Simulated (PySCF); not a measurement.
## At: excitation energy

At [Xe] 4f14 5d10 6s2 6p5 (2P) → At [Xe] 4f14 5d10 6s1 6p6 (2S), as a difference of total energies. Calculation: PySCF 2.14, in aug-cc-pVQZ-DK3; scalar relativity by spin-free X2C-1e. The calculations carry no spin-orbit coupling.

```tsv
method	excitation energy (cm⁻¹)
UHF	118530
B3LYP	105310
TPSSh	103990
```

The upper state lies above the first ionisation limit, where it may autoionise and the basis confines it.
